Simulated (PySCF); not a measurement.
Vertical excitations of a molecule C₄H₉NS from TDA-PBE/def2-SVPD (PySCF), as energy in eV (oscillator strength): 4.99 (0.001), 5.24 (0.004), 5.24 (0.086), 5.41 (0.013), 5.54 (0.089), 5.78 (0.059), 6.04 (0.010), 6.28 (0.076), 6.37 (0.000), 6.59 (0.015). Lowest triplet (TDA): 3.96 eV. Geometry optimised at B3LYP-D3(BJ)/def2-SVP. Other conformers were not sampled.

**Question.** Pick the molecule that these values belong to.
(A) C/C=N/CCS
(B) C/N=C(\C)SC
(C) C/N=C(\C)CS
(D) CCS/C=N/C

**Answer.** B, C/N=C(\C)SC
